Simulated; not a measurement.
Isoelectronic series with 19 electrons, all held in the configuration [Ar] 4s1, which need not be the ground one along the series. All-electron calculation, Dirac Kohn-Sham, PBE, spin-unpolarised, spherical densities, finite nucleus; Fermi nuclear charge, rms radius of each element as measured or else 0.836 A^(1/3) + 0.57 fm. Program: a radial shooting solver on a logarithmic mesh with Libxc functionals. Total energies (hartree) and mean radii <r> (bohr):

ion    E (hartree)   4s1/2   3p3/2
K       -602.08908   5.007   1.438
Cr5+   -1043.24399   2.015  0.8793
Cu10+  -1612.78274   1.369  0.6425
Se15+  -2312.57205   1.047  0.5077
Ru25+  -4114.08556  0.7139  0.3582
In30+  -5223.10327  0.6152  0.3120
Xe35+  -6477.09156  0.5396  0.2763
Pr40+   -7881.7864  0.4797  0.2477
Gd45+   -9443.9593  0.4309  0.2243
Tm50+  -11171.8270  0.3902  0.2048
W55+   -13075.0382  0.3558  0.1883
Au60+  -15165.3956  0.3261  0.1741
Po65+  -17456.9719  0.3002  0.1617

Run times: 13 timed runs behind this needed 0.06 to 0.07 s of wall time each (median 0.06 s), on one thread (processor not recorded).
